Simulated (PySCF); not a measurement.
**Question.** Give a PBE0-D3(BJ)/def2-SVP geometry of `CS[C@@H]([C@@H](C)F)C(F)(F)F`.

**Answer.** 
```
atom  x, y, z in Å
C1     2.316    0.093   -0.367
S2     0.976   -0.196   -1.548
C3    -0.524    0.332   -0.670
C4    -0.876   -0.449    0.596
C5    -1.005   -1.935    0.377
F6     0.082   -0.213    1.565
C7    -0.598    1.840   -0.463
F8     0.327    2.291    0.384
F9    -1.795    2.177    0.042
F10   -0.455    2.498   -1.609
H11    2.421    1.158   -0.126
H12    3.222   -0.248   -0.888
H13    2.180   -0.487    0.553
H14   -1.316    0.115   -1.406
H15   -1.824   -0.038    0.984
H16   -1.841   -2.155   -0.303
H17   -0.083   -2.341   -0.064
H18   -1.199   -2.431    1.338
```

Any rigid rotation of these coordinates is as good. Atoms count from 1 in this order. The 4 C–F bonds span 1.329 Å (C7–F10, drawn single) to 1.382 Å (C4–F6, drawn single), a spread of 0.053 Å. The 3 C–C bonds span 1.508 Å (C4–C5, drawn single) to 1.529 Å (C3–C4, drawn single), a spread of 0.021 Å. S2 (sulfide sulfur) is bent (angle 104.5°). Of the pairs four or more bonds apart, F6···H13 is among the closest relative to their van der Waals radii: 2.35 Å, 88 % of the sum of Bondi's values.

Bonds between heavy atoms (Å): C1–S2 1.810, S2–C3 1.816, C3–C4 1.529, C4–C5 1.508, C4–F6 1.382, C3–C7 1.524, C7–F8 1.332, C7–F9 1.342, C7–F10 1.329.

Computed, not measured: PBE0-D3(BJ)/def2-SVP geometry optimisation, gas phase (PySCF 2.14.0).

Point group: C1 (no symmetry element, even within 0.4 Å). No frequency check. One conformer, not necessarily the lowest (C1–S2–C3–C4 -63°, S2–C3–C4–C5 -56°).

The run took 3.9 min of wall time on an Intel Xeon Platinum 8259CL at 2.50 GHz with one thread, shared host with 96 logical CPUs at a one-minute load of 74, and the process peaked at 0.88 GiB of memory. That covers the optimisation of the geometry.
